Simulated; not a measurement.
The input for Si2H3+ with one Si–H bond stretched to 1.5 times its length:
Input:
```yaml
crystal:
  periodic: [false, false, false]
  atoms:
    - {symbol: Si, position_ang: [1.08973843, -0.57099265, 0.15543880]}
    - {symbol: Si, position_ang: [-0.96008937, 0.45684283, -0.11017245]}
    - {symbol: H, position_ang: [2.43853270, 0.94889444, -0.80056448]}
    - {symbol: H, position_ang: [-1.79656936, 1.60018563, -0.54775697]}
    - {symbol: H, position_ang: [-2.00745197, -0.44435350, 0.39592494]}
basis:
  gaussian:
    orbitals: 6-31G*
hamiltonian:
  xc: pbe
total_charge: 1
scf: {lower_state_search: standard}
magnetization: {spin_polarized: true}
```

Question: What is the computed <S^2> (unnamed code with PBE/6-31G*)?

Answer: 0.720. The run ends in a broken-symmetry state with 15 electrons of each spin, not a pure singlet.

Question: Predict the number of basis functions in 6-31G* with Cartesian d functions.

Answer: 44

Question: What is the computed total energy of this broken-symmetry state (PBE/6-31G*)?

Answer: -579.9724 Eh
